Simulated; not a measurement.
Ionisation ladder of copper, from Cu to Cu11+. Each ion is in the ground configuration listed by NIST, and IE = E(next ion) - E(this ion). Calculated with a radial shooting solver on a logarithmic mesh with Libxc functionals: scalar-relativistic Kohn-Sham, BLYP, spin-polarised, spherical densities, finite nucleus; open shells are filled with parallel spins first; Fermi nuclear charge, rms radius 3.8823 fm.

Cu: configuration [Ar] 3d10 4s1; IE, Delta-SCF (eV) 8.443; -e(HOMO) (eV) 4.879; HOMO 3d down; IE, NIST (eV) 7.726; kind exp.; error (eV) +0.716
Cu+: configuration [Ar] 3d10; IE, Delta-SCF (eV) 21.121; -e(HOMO) (eV) 13.721; HOMO 3d; IE, NIST (eV) 20.292; kind exp.; error (eV) +0.828
Cu2+: configuration [Ar] 3d9; IE, Delta-SCF (eV) 38.141; -e(HOMO) (eV) 29.112; HOMO 3d down; IE, NIST (eV) 36.84; kind exp.; error (eV) +1.300
Cu3+: configuration [Ar] 3d8; IE, Delta-SCF (eV) 57.986; -e(HOMO) (eV) 47.641; HOMO 3d down; IE, NIST (eV) 57.38; kind semi-emp.; error (eV) +0.606
Cu4+: configuration [Ar] 3d7; IE, Delta-SCF (eV) 80.196; -e(HOMO) (eV) 68.732; HOMO 3d down; IE, NIST (eV) 80; kind semi-emp.; error (eV) +0.396
Cu5+: configuration [Ar] 3d6; IE, Delta-SCF (eV) 104.46; -e(HOMO) (eV) 92.015; HOMO 3d down; IE, NIST (eV) 103; kind semi-emp.; error (eV) +1.5
Cu6+: configuration [Ar] 3d5; IE, Delta-SCF (eV) 138.77; -e(HOMO) (eV) 124.73; HOMO 3d up; IE, NIST (eV) 139; kind semi-emp.; error (eV) -0.2
Cu7+: configuration [Ar] 3d4; IE, Delta-SCF (eV) 168.03; -e(HOMO) (eV) 153.12; HOMO 3d up; IE, NIST (eV) 166; kind theory; error (eV) +2.0
Cu8+: configuration [Ar] 3d3; IE, Delta-SCF (eV) 198.96; -e(HOMO) (eV) 183.25; HOMO 3d up; IE, NIST (eV) 198; kind theory; error (eV) +1.0
Cu9+: configuration [Ar] 3d2; IE, Delta-SCF (eV) 231.46; -e(HOMO) (eV) 214.98; HOMO 3d up; IE, NIST (eV) 232.2; kind semi-emp.; error (eV) -0.7
Cu10+: configuration [Ar] 3d1; IE, Delta-SCF (eV) 265.39; -e(HOMO) (eV) 248.22; HOMO 3d up; IE, NIST (eV) 265.3; kind exp.; error (eV) +0.1
Cu11+: configuration [Ar]; IE, Delta-SCF (eV) 368.05; -e(HOMO) (eV) 351.40; HOMO 3p; IE, NIST (eV) 367; kind semi-emp.; error (eV) +1.0

Reference values: NIST Atomic Spectra Database (exp. = measured, semi-emp. = semi-empirical, theory = theoretical value adopted there). Errors are taken from the NIST values before rounding. The ionisation energy per charge of the ion left behind rises most, in proportion, at Cu11+ ([Ar]), from 24.126 to 30.671 eV. Against the entries that are not theoretical the mean signed error is +2.0 % and the largest +9.3 %. Open shells are spherical and high-spin; term and fine-structure splittings are not resolved.

Timing: 13 timed runs behind this took 0.11 to 4.2 s of wall time each (median 0.17 s), on one thread (processor not recorded).
